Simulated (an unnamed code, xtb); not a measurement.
Final energies of C2H8GaN (drawn as C[CH2][GaH][NH2]), multiplicity 1 in kcal/mol relative to the start "torsions set: C1-C2-Ga3-N4 = 0 deg, H5-C1-C2-Ga3 = -120 deg, C2-Ga3-N4-H11 = -120 deg", each level at its own relaxed geometry (xtb for GFN2-xTB, else the unnamed code in def2-TZVP; the unnamed code runs restricted). An optimiser finds the nearest stationary point, so a lower structure may exist.

The structure taken as zero, at PBE0/def2-TZVP:

```xyz
12

C     -1.3452     0.6262    -0.5570
C     -0.3164    -0.3683    -1.0837
Ga     1.1870    -0.7438     0.1374
N      1.2035     0.1136     1.7438
H     -2.1537     0.7962    -1.2751
H     -0.8942     1.5993    -0.3440
H     -1.8070     0.2764     0.3704
H     -0.7931    -1.3255    -1.3230
H      0.1084    -0.0181    -2.0311
H      2.3904    -1.7139    -0.1227
H      1.9218    -0.0060     2.4374
H      0.4986     0.7639     2.0477
```
Charge 0, spin multiplicity 1.

Some of these ends are very flat (a mode under 20 cm⁻¹), so their symmetry is not resolved and earns no star.

```json
[
 {"start": "torsions set: C1-C2-Ga3-N4 = 180 deg, H5-C1-C2-Ga3 = 120 deg, C2-Ga3-N4-H11 = 120 deg", "ends at PBE0 as": "same bonds (C1); against the zero: another conformation, C–C–Ga–N torsions 171° against 0°", "GFN2-xTB": "0.0", "PBE": "0.3", "PBE0": "0.3"},
 {"start": "torsions set: C1-C2-Ga3-N4 = 0 deg, H5-C1-C2-Ga3 = -120 deg, C2-Ga3-N4-H11 = -120 deg", "ends at PBE0 as": "same bonds (Cs)", "GFN2-xTB": "0.0", "PBE": "0.0", "PBE0": "0.0"}
]
```
